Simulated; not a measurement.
Results of a calculation; reference values are marked as such.
Cn, configuration [Rn] 5f14 6d9.5 7s2 7p0.5 (fractional occupations, a model configuration).

Code: a radial shooting solver on a logarithmic mesh with Libxc functionals. Model: scalar-relativistic Kohn-Sham, PBE, spin-polarised, spherical densities, finite nucleus; open shells are filled with parallel spins first (spin-orbit coupling, left out, can overturn this in heavy ions); Fermi nuclear charge, rms radius 6.07 fm (estimated from 0.836 A^(1/3) + 0.57 fm).

Energy parts (eV):
part                       energy
total                 -1276457.11
kinetic                1689039.13
electron-nucleus      -3401640.89
Hartree                 454718.27
exchange-correlation    -18573.61

Orbitals (lengths in bohr, moments of r in powers of bohr; r(max) is where P^2 peaks; r(90%) holds 90 % of the orbital's charge):
| orbital | occ. | eigenvalue (eV) | r(90%) | r(max) | <r^4> |
|---|---|---|---|---|---|
| 1s up | 1 | -192149.2 | 0.0187 | 0.005271 | 6.223e-08 |
| 1s down | 1 | -192149.2 | 0.0187 | 0.005271 | 6.223e-08 |
| 2s up | 1 | -39111.55 | 0.0652 | 0.03430 | 7.572e-06 |
| 2s down | 1 | -39111.54 | 0.0652 | 0.03430 | 7.572e-06 |
| 2p up | 3 | -29390.07 | 0.0684 | 0.03185 | 9.213e-06 |
| 2p down | 3 | -29390.05 | 0.0684 | 0.03185 | 9.213e-06 |
| 3s up | 1 | -10476.77 | 0.159 | 0.09934 | 0.0002699 |
| 3s down | 1 | -10476.76 | 0.159 | 0.09934 | 0.0002699 |
| 3p up | 3 | -7883.304 | 0.176 | 0.1079 | 0.0004015 |
| 3p down | 3 | -7883.295 | 0.176 | 0.1079 | 0.0004015 |
| 3d up | 5 | -6306.926 | 0.167 | 0.08951 | 0.0003246 |
| 3d down | 5 | -6306.912 | 0.167 | 0.08951 | 0.0003246 |
| 4s up | 1 | -2987.265 | 0.328 | 0.2203 | 0.005038 |
| 4s down | 1 | -2987.248 | 0.328 | 0.2203 | 0.005038 |
| 4p up | 3 | -2148.176 | 0.371 | 0.2467 | 0.008207 |
| 4p down | 3 | -2148.161 | 0.371 | 0.2467 | 0.008207 |
| 4d up | 5 | -1548.448 | 0.392 | 0.2495 | 0.009999 |
| 4d down | 5 | -1548.431 | 0.392 | 0.2495 | 0.009999 |
| 4f up | 7 | -991.6220 | 0.384 | 0.2103 | 0.009096 |
| 4f down | 7 | -991.6054 | 0.384 | 0.2103 | 0.009096 |
| 5s up | 1 | -771.2332 | 0.637 | 0.4391 | 0.07297 |
| 5s down | 1 | -771.1948 | 0.637 | 0.4391 | 0.07297 |
| 5p up | 3 | -492.3012 | 0.742 | 0.5034 | 0.1338 |
| 5p down | 3 | -492.2678 | 0.742 | 0.5034 | 0.1338 |
| 5d up | 5 | -274.2479 | 0.852 | 0.5537 | 0.2302 |
| 5d down | 5 | -274.2151 | 0.852 | 0.5537 | 0.2301 |
| 6s up | 1 | -138.0233 | 1.30 | 0.8715 | 1.284 |
| 6s down | 1 | -137.8947 | 1.30 | 0.8713 | 1.282 |
| 5f up | 7 | -74.9422 | 1.07 | 0.6125 | 0.5738 |
| 5f down | 7 | -74.8835 | 1.07 | 0.6125 | 0.5722 |
| 6p up | 3 | -63.5211 | 1.66 | 1.060 | 3.366 |
| 6p down | 3 | -63.2889 | 1.66 | 1.060 | 3.357 |
| 7s up | 1 | -10.8473 | 3.53 | 2.049 | 68.40 |
| 7s down | 1 | -10.4892 | 3.53 | 2.047 | 68.07 |
| 6d up | 5 | -10.1459 | 2.62 | 1.386 | 21.60 |
| 6d down | 4.5 | -9.8202 | 2.61 | 1.385 | 21.44 |
| 7p up | 0.5 | -1.7404 | 7.11 | 3.293 | 1125 |

The highest occupied level is 7p up at -1.740 eV. The spin density at the nucleus is -24.00 e/bohr^3 (1s -0.42, 2s -1.59, 3s 0.77, 4s 1.12, 5s 0.04, 6s -20.03, 7s -3.89). The electron density at the nucleus is 4.054e+07 e/bohr^3 (large components only). Summed over all electrons, <r^2> = 86.13 bohr^2, which gives a Langevin (diamagnetic) susceptibility term of -68.2 x 10^-6 cm^3/mol. The density falls to 0.001 e/bohr^3 at r = 4.45 bohr.

Timing: the calculation behind this took 0.37 s of wall time on one thread (processor not recorded).
